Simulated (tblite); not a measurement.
Record of a relaxation.

Compound: C9H13NSe.
Bonds: C1–Se2, Se2–C3, C3–C4 (aromatic), C4–C5 (aromatic), C5–C6 (aromatic), C6–N7, N7–C8, N7–C9, C6–C10 (aromatic), C10–C11 (aromatic), C3–C11 (aromatic). Hydrogens: H12, H13, H14 on C1; H15 on C4; H16 on C5; H17, H18, H19 on C8; H20, H21, H22 on C9; H23 on C10; H24 on C11.

Computed with GFN2-xTB (tblite), gas phase: L-BFGS steps from a force-field or distance-geometry start until the largest atomic force falls under 0.01 eV/Å. 6 of its 11 geometries are shown.

Step 0: E = -870.1864 eV, largest atomic force 0.623 eV/Å
```
atom  x, y, z in Å  |  force x, y, z in eV/Å
C1      4.534    0.622   -0.239   -0.542   0.229   0.022
Se2     3.709   -1.146   -0.193    0.187  -0.153  -0.001
C3      1.861   -0.693   -0.044   -0.328   0.489  -0.205
C4      0.974   -1.656    0.404   -0.061  -0.356   0.240
C5     -0.375   -1.405    0.526   -0.069   0.263  -0.144
C6     -0.907   -0.148    0.177    0.196  -0.171   0.113
N7     -2.239    0.137    0.334   -0.028  -0.157   0.128
C8     -3.158   -0.929    0.639   -0.230  -0.101  -0.038
C9     -2.773    1.361   -0.187   -0.143   0.351   0.034
C10    -0.006    0.815   -0.290    0.214   0.091  -0.089
C11     1.344    0.547   -0.411   -0.048  -0.273   0.156
H12     4.125    1.216    0.582    0.079  -0.065  -0.135
H13     5.591    0.483   -0.106    0.373  -0.064   0.017
H14     4.331    1.099   -1.200    0.060  -0.032   0.095
H15     1.357   -2.628    0.688    0.003  -0.025  -0.013
H16    -1.020   -2.187    0.890    0.066  -0.011  -0.016
H17    -3.151   -1.714   -0.130    0.035   0.005   0.033
H18    -4.173   -0.537    0.699    0.086   0.028   0.005
H19    -2.925   -1.384    1.605    0.040   0.029  -0.021
H20    -3.836    1.420    0.044    0.002  -0.027  -0.033
H21    -2.297    2.228    0.288   -0.005  -0.129  -0.074
H22    -2.652    1.445   -1.274    0.016   0.007  -0.012
H23    -0.341    1.802   -0.574   -0.020  -0.095   0.006
H24     1.993    1.315   -0.788    0.115   0.168  -0.065
```

Step 2: E = -870.2004 eV, largest atomic force 0.090 eV/Å
```
atom  x, y, z in Å  |  force x, y, z in eV/Å
C1      4.526    0.625   -0.239    0.067  -0.037   0.009
Se2     3.712   -1.150   -0.193    0.016  -0.040   0.006
C3      1.854   -0.688   -0.046   -0.062  -0.024  -0.041
C4      0.973   -1.660    0.408   -0.005  -0.047   0.077
C5     -0.376   -1.402    0.523   -0.007   0.008  -0.028
C6     -0.904   -0.149    0.179   -0.003   0.014   0.044
N7     -2.239    0.134    0.336   -0.013   0.038   0.027
C8     -3.162   -0.932    0.638   -0.008  -0.029  -0.005
C9     -2.776    1.367   -0.186   -0.022  -0.032   0.002
C10    -0.003    0.816   -0.291    0.015   0.032  -0.017
C11     1.344    0.546   -0.410    0.033   0.053   0.001
H12     4.126    1.215    0.580   -0.018   0.044   0.018
H13     5.597    0.482   -0.106   -0.056   0.003  -0.026
H14     4.332    1.098   -1.198    0.009   0.020  -0.004
H15     1.357   -2.630    0.688    0.021  -0.070   0.008
H16    -1.018   -2.187    0.889    0.040   0.015  -0.023
H17    -3.150   -1.714   -0.129    0.009  -0.040  -0.009
H18    -4.172   -0.536    0.699   -0.026   0.046   0.006
H19    -2.924   -1.383    1.604    0.010   0.005  -0.013
H20    -3.836    1.419    0.044   -0.058   0.002  -0.015
H21    -2.296    2.226    0.287    0.039  -0.001  -0.003
H22    -2.652    1.445   -1.274    0.004   0.014   0.013
H23    -0.342    1.799   -0.574   -0.027  -0.030  -0.012
H24     1.995    1.317   -0.789    0.040   0.055  -0.015
```

Step 4: E = -870.2020 eV, largest atomic force 0.050 eV/Å
```
atom  x, y, z in Å  |  force x, y, z in eV/Å
C1      4.526    0.624   -0.238   -0.020   0.002   0.004
Se2     3.713   -1.152   -0.193   -0.031   0.002   0.006
C3      1.850   -0.690   -0.049    0.043   0.011  -0.023
C4      0.972   -1.662    0.412    0.013  -0.013   0.007
C5     -0.376   -1.402    0.522    0.002   0.022   0.005
C6     -0.903   -0.147    0.181   -0.008  -0.012   0.018
N7     -2.240    0.135    0.338   -0.003   0.004   0.014
C8     -3.163   -0.933    0.637    0.009   0.019  -0.009
C9     -2.777    1.367   -0.186   -0.010  -0.009   0.012
C10    -0.002    0.816   -0.292    0.004   0.018   0.006
C11     1.346    0.549   -0.410    0.015  -0.030   0.008
H12     4.126    1.217    0.580    0.003   0.006  -0.010
H13     5.596    0.482   -0.107    0.005  -0.006  -0.009
H14     4.333    1.099   -1.198    0.008   0.000   0.012
H15     1.358   -2.634    0.688   -0.002  -0.017   0.001
H16    -1.016   -2.186    0.888   -0.009  -0.015  -0.006
H17    -3.150   -1.716   -0.130    0.000  -0.015   0.001
H18    -4.173   -0.534    0.699    0.002   0.012  -0.001
H19    -2.923   -1.383    1.604    0.000  -0.005  -0.005
H20    -3.839    1.419    0.043   -0.017   0.006  -0.015
H21    -2.294    2.225    0.286    0.007  -0.012  -0.005
H22    -2.652    1.446   -1.273   -0.003   0.004   0.008
H23    -0.344    1.798   -0.575   -0.028   0.010  -0.020
H24     1.997    1.321   -0.790    0.020   0.017  -0.001
```

Step 6: E = -870.2023 eV, largest atomic force 0.021 eV/Å
```
atom  x, y, z in Å  |  force x, y, z in eV/Å
C1      4.526    0.624   -0.238   -0.006  -0.002   0.001
Se2     3.712   -1.152   -0.192   -0.004   0.007   0.002
C3      1.851   -0.690   -0.050    0.006  -0.002   0.005
C4      0.973   -1.663    0.413    0.006   0.009  -0.015
C5     -0.375   -1.402    0.522    0.014  -0.002   0.016
C6     -0.903   -0.146    0.182    0.008   0.002   0.003
N7     -2.240    0.136    0.339    0.006   0.001   0.005
C8     -3.163   -0.933    0.637    0.000  -0.003   0.000
C9     -2.778    1.366   -0.185   -0.003   0.003   0.001
C10    -0.002    0.817   -0.292   -0.001   0.007   0.008
C11     1.347    0.549   -0.409    0.003   0.002  -0.005
H12     4.126    1.218    0.580    0.002   0.004  -0.003
H13     5.595    0.482   -0.108   -0.002  -0.007  -0.003
H14     4.334    1.099   -1.197    0.001  -0.001   0.002
H15     1.358   -2.635    0.688   -0.009   0.005  -0.003
H16    -1.016   -2.187    0.887   -0.004  -0.003  -0.007
H17    -3.150   -1.717   -0.129   -0.002   0.005   0.006
H18    -4.173   -0.533    0.699    0.010   0.002  -0.004
H19    -2.923   -1.383    1.603   -0.004  -0.003  -0.006
H20    -3.841    1.420    0.042   -0.001   0.005  -0.009
H21    -2.294    2.225    0.286   -0.004  -0.007   0.001
H22    -2.652    1.446   -1.272   -0.004  -0.003   0.005
H23    -0.345    1.798   -0.576   -0.010  -0.005  -0.012
H24     1.998    1.322   -0.790   -0.003  -0.014   0.011
```

Step 8: E = -870.2024 eV, largest atomic force 0.015 eV/Å
```
atom  x, y, z in Å  |  force x, y, z in eV/Å
C1      4.525    0.624   -0.238    0.004   0.000  -0.001
Se2     3.712   -1.152   -0.192    0.011   0.000   0.000
C3      1.851   -0.690   -0.050   -0.013   0.003   0.006
C4      0.974   -1.663    0.413   -0.005   0.001  -0.004
C5     -0.374   -1.401    0.523    0.001   0.003   0.005
C6     -0.902   -0.146    0.183    0.005   0.002   0.006
N7     -2.240    0.136    0.340    0.005  -0.001   0.001
C8     -3.163   -0.933    0.637    0.002  -0.003   0.003
C9     -2.779    1.366   -0.185    0.003  -0.002  -0.001
C10    -0.002    0.818   -0.291   -0.003   0.001   0.002
C11     1.347    0.549   -0.410   -0.003   0.007   0.000
H12     4.126    1.218    0.580    0.001   0.004   0.002
H13     5.595    0.481   -0.108   -0.005  -0.007   0.000
H14     4.334    1.099   -1.197   -0.002   0.000  -0.004
H15     1.358   -2.636    0.688   -0.003   0.004  -0.005
H16    -1.016   -2.187    0.887    0.006   0.004  -0.006
H17    -3.150   -1.717   -0.129   -0.001   0.004  -0.002
H18    -4.173   -0.532    0.699    0.003   0.003  -0.003
H19    -2.923   -1.384    1.603   -0.003  -0.005   0.002
H20    -3.841    1.420    0.041    0.000   0.002  -0.003
H21    -2.294    2.224    0.286   -0.004   0.003   0.005
H22    -2.652    1.446   -1.272   -0.001  -0.004  -0.002
H23    -0.346    1.798   -0.577    0.000  -0.011  -0.007
H24     1.999    1.321   -0.790    0.001  -0.006   0.005
```

Step 10: E = -870.2024 eV, largest atomic force 0.009 eV/Å
```
atom  x, y, z in Å  |  force x, y, z in eV/Å
C1      4.525    0.624   -0.238    0.002   0.004  -0.002
Se2     3.712   -1.152   -0.192    0.001  -0.001   0.001
C3      1.851   -0.690   -0.050   -0.001   0.003   0.002
C4      0.974   -1.662    0.412   -0.004  -0.001   0.005
C5     -0.374   -1.401    0.524   -0.007   0.005  -0.004
C6     -0.902   -0.146    0.183   -0.005   0.001   0.006
N7     -2.240    0.136    0.341   -0.003   0.000   0.001
C8     -3.163   -0.933    0.637    0.002   0.001   0.002
C9     -2.779    1.366   -0.185    0.003  -0.002   0.000
C10    -0.002    0.818   -0.290   -0.003  -0.002  -0.003
C11     1.347    0.549   -0.409    0.001   0.000   0.007
H12     4.126    1.219    0.580    0.003   0.001   0.001
H13     5.595    0.480   -0.108    0.001  -0.004   0.001
H14     4.334    1.099   -1.197   -0.002  -0.001  -0.004
H15     1.357   -2.636    0.688    0.002  -0.002  -0.005
H16    -1.016   -2.187    0.886    0.002   0.000  -0.001
H17    -3.150   -1.717   -0.129    0.001   0.001  -0.006
H18    -4.172   -0.532    0.699    0.000   0.002  -0.001
H19    -2.924   -1.384    1.603   -0.001  -0.004   0.005
H20    -3.841    1.420    0.041    0.003  -0.003   0.001
H21    -2.294    2.224    0.286   -0.003   0.004   0.003
H22    -2.652    1.446   -1.272    0.002  -0.004  -0.003
H23    -0.347    1.797   -0.578    0.001  -0.003  -0.006
H24     1.999    1.321   -0.789    0.005   0.004  -0.001
```

Problem. Summarise the path.

Solution. The energy falls by 0.37 kcal/mol from step 0 to step 10; nine tenths of that is first reached at step 3. It falls at every step. The largest force goes from 0.623 to 0.009 eV/Å. Among the bonds Se2–C3 changes most, from 1.908 to 1.923 Å; the atoms move by 0.007 Å rms after alignment.

Problem. Follow the three bonds and two angles with the largest change from start to end.

Solution. 
| step | E above end (kcal/mol) | largest force (eV/Å) | Se2–C3 (Å) | C1–H13 (Å) | N7–C9 (Å) | C3–C4–C5 (°) | C4–C3–C11 (°) |
| --- | --- | --- | --- | --- | --- | --- | --- |
| 0 | 0.37 | 0.623 | 1.908 | 1.074 | 1.434 | 122.0 | 117.8 |
| 1 | 0.10 | 0.319 | 1.917 | 1.088 | 1.441 | 121.1 | 118.2 |
| 2 | 0.05 | 0.090 | 1.921 | 1.089 | 1.442 | 121.2 | 118.5 |
| 3 | 0.02 | 0.069 | 1.924 | 1.087 | 1.442 | 121.0 | 118.7 |
| 4 | 0.01 | 0.050 | 1.925 | 1.087 | 1.442 | 120.9 | 118.9 |
| 5 | 0.01 | 0.031 | 1.925 | 1.087 | 1.442 | 120.8 | 118.9 |
| 6 | 0.00 | 0.021 | 1.924 | 1.087 | 1.442 | 120.8 | 118.9 |
| 7 | 0.00 | 0.015 | 1.923 | 1.087 | 1.442 | 120.8 | 118.9 |
| 8 | 0.00 | 0.015 | 1.922 | 1.087 | 1.442 | 120.8 | 118.8 |
| 9 | 0.00 | 0.010 | 1.922 | 1.087 | 1.442 | 120.8 | 118.8 |
| 10 | 0.00 | 0.009 | 1.923 | 1.087 | 1.442 | 120.8 | 118.9 |

What follows is the cost of the whole relaxation. Hardware: 2 threads of an AMD EPYC 9R45 (shared host). Cost: 0.1 s wall, 0.2 s CPU.
